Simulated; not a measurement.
Reactions of AlFH$_{3}$Sb (`[F][AlH][SbH2]`).

Calculated with an electronic-structure code (gas phase, PBE0-D4/def2-TZVP geometries, no zero-point term in ΔE). CCSD(T)/CBS is the MP2 limit (def2-TZVPP, def2-QZVPP) plus CCSD(T) − MP2 in def2-TZVPP, frozen cores. This one scheme is used for every species. DFT in def2-TZVPP. B3LYP here is the variant with VWN-RPA as its local correlation; programs differ in this. Open shells (•) are unrestricted, without spin–orbit coupling. def2 core potentials past Kr. For Sb, Te outer-core shells are correlated without core-valence functions, which leaves a few kJ/mol of doubt a bond. Each species was taken in one conformer, which may not be the lowest.

| reaction | HF/CBS(def2) (kJ/mol) | B3LYP-D4 (kJ/mol) | ωB97M-V (kJ/mol) |
| --- | --- | --- | --- |
| `[F][AlH][SbH2]` + H₂Te → `[SbH2][TeH]` + `[F][AlH2]` | -25 | -21 | -15 |
| `[F][AlH][SbH2]` + H₂S → `[F][AlH][SH]` + stibine | -61 | -55 | -57 |
| `[F][AlH][SbH2]` + H₂S → `[SH][SbH2]` + `[F][AlH2]` | 12 | 15 | 19 |
| `[F][AlH][SbH2]` + BH₃ → `[BH2][AlH][SbH2]` + H–F | 231 | 211 | 212 |
| `[F][AlH][SbH2]` → `[F][SbH][AlH2]` | 175 | 173 | 178 |
| `[F][AlH][SbH2]` + `BCN[SiH2]C` → `[BH2][AlH][SbH2]` + `C[SiH2]NCF` | 258 | 255 | 260 |
| `[F][AlH][SbH2]` + `CN([SiH3])[SiH2]F` → `C[N]([SiH3])[AlH][F]` + `F[SiH2][SbH2]` | 21 | 12 | 16 |
| `[F][AlH][SbH2]` → `[F][AlH]`• + `[SbH2]`• | 155 | 238 | 251 |
| `[F][AlH][SbH2]` + `CSCF` → `F[CH2][AlH][F]` + `C[S][SbH2]` | 15 | 12 | 18 |
| `[F][AlH][SbH2]` + CH₃OH → `C[O][AlH][F]` + stibine | -93 | -84 | -82 |

**Question.** Give the CCSD(T)/CBS values in the same order. (Estimate.)

**Answer.** Computed: -17, -51, 22, 206, 182, 263, 17, 263, 19, -74 kJ/mol.

Largest T1 diagnostic: 0.016, for `[F][AlH]`•.

Wall-clock times of runs on species here (2 to 15 atoms): PBE0-D4/def2-TZVPP single point (24 runs), 0.15 to 6 s each; wB97M-V/def2-TZVPP single point (24 runs), 0.55 to 18 s each; PBE0-D4/def2-TZVP relaxation (24 runs), 0.6 s to 2.6 min each; PBE0-D4/def2-TZVP vibrational analysis (20 runs), 1.2 s to 2.5 min each. They ran on 2 to 4 threads of various Arm Neoverse and Intel Xeon processors (where recorded). Some hosts were shared, and the program was a development build.
